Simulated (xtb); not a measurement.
H$_{2}$ClSi, charge +1, singlet, at a GFN2-xTB geometry (a state made from the parent by changing its charge). Base run: GFN2-xTB run with xtb 6.7.1.

Geometry (Å):
```xyz
4

Si    -0.9427     0.0101    -0.0271
Cl     0.9810    -0.0105     0.0282
H     -1.7260     1.2387    -0.0665
H     -1.7531    -1.2013    -0.0334
```
Charge +1, spin multiplicity 1.
All else is at xtb's defaults.
Base energy -6.88635 Eh.

Variants of this job, named by their change:

| change | ΔE vs base (kJ/mol) | HOMO-LUMO gap (eV) | G_solv (kcal/mol) | SCF cycles |
|---|---|---|---|---|
| base | 0.00 | 3.99 | - | 13 |
| etemp = 5000 | -1.87 | 4.01 | - | 13 |
| alpb = cs2 | -159.8 | 3.98 | -38.27 | 14 |
| alpb = ch2cl2 | -205.6 | 3.95 | -49.36 | 14 |
| acc = 0.0001 | 0.00 | 3.99 | - | 18 |
| etemp = 1000 | 0.00 | 3.99 | - | 13 |
| acc = 0.1 | 0.00 | 3.99 | - | 15 |

ALPB and GBSA are two models with their own fitted parameters for each solvent, which aren't always the measured dielectric constant.
